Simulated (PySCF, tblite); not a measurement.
Isomers of C6H8FOSi (doublet state), one GFN2-xTB conformer each. Single-point energies are computed at B3LYP/pcH-1 (PySCF, gas phase, no added dispersion term), electronic only. GFN2-xTB treats the open shell by occupation alone, and not every SCF solution was tested for stability.

Question: Rank them by B3LYP/pcH-1 energy, lowest first (kJ/mol).
A. `[CH:1]#[C:2][C:3]1[CH2:4][O:5][CH2:6][C@H:7]([F:8])[SiH2:9]1` (doublet state) with C2–C3–C4–O5 163°, C3–C4–O5–C6 61°, C4–O5–C6–C7 -82°, O5–C6–C7–F8 176°
B. `[CH:1]#[C:2][C@@H:3]1[CH2:4][O:5][CH2:6][C@H:7]([F:8])[SiH:9]1` (doublet state) with C2–C3–C4–O5 179°, C3–C4–O5–C6 76°, C4–O5–C6–C7 -75°, O5–C6–C7–F8 177°
C. `[CH:1]#[C:2][C@@H:3]1[CH2:4][O:5][CH2:6][C:7]([F:8])[SiH2:9]1` (doublet state) with C2–C3–C4–O5 177°, C3–C4–O5–C6 81°, C4–O5–C6–C7 -55°, O5–C6–C7–F8 -170°

Answer: A (0.0), B (30.4), C (36.9).

Neighbours under 21 kJ/mol apart (C#C[C@@H]1COC[C@H](F)[SiH]1 and C#C[C@@H]1COC[C](F)[SiH2]1) can change places with a better method, another conformer or zero-point energy. GFN2-xTB itself gives, in the same order: 0.0, 30.7, 38.7. Both levels put the same isomer lowest; measured from each level's own lowest isomer, the values differ by up to 1.8 kJ/mol (C#C[C@@H]1COC[C](F)[SiH2]1: 38.7 against 36.9).

What happens when harmonic zero-point energies from GFN2-xTB frequencies are added?

```tsv
SMILES	ZPE (kJ/mol)	electronic (kJ/mol)	with ZPE (kJ/mol)
C#C[C]1COC[C@H](F)[SiH2]1	308.8	0.0	0.0
C#C[C@@H]1COC[C@H](F)[SiH]1	320.4	30.4	42.0
C#C[C@@H]1COC[C](F)[SiH2]1	308.8	36.9	37.0
```

The zero-point energies span 11.6 kJ/mol. The lowest isomer stays, but the order above it changes.

Wall times with 17 atoms in the input: PySCF (3 runs), 2.2 to 2.8 min each. They ran on one thread of Arm Neoverse V1. The times give a sense of scale. The hosts were shared with other jobs, which can slow a run.
